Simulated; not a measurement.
The gradient vanishes at this geometry of CH4Cl2Si (point group Cs).

```xyz
8

C     -1.0225    -0.1447    -0.0089
Si     0.8033     0.1014     0.1351
Cl     1.7885    -1.3471    -0.9294
Cl     1.3207     1.9385    -0.6129
H     -1.3349    -0.0937    -1.0537
H     -1.3020    -1.1219     0.3920
H     -1.5509     0.6297     0.5521
H      1.2977     0.0379     1.5257
```
Charge 0, spin multiplicity 1.

**Question.** Minimum or saddle, according to PBE0/def2-TZVP, restricted?

**Answer.** Minimum. Harmonic wavenumbers (cm⁻¹): 161, 176, 188, 246, 500, 569, 679, 746, 759, 849, 894, 1280, 1440, 1442, 2267, 3055, 3144, 3151.
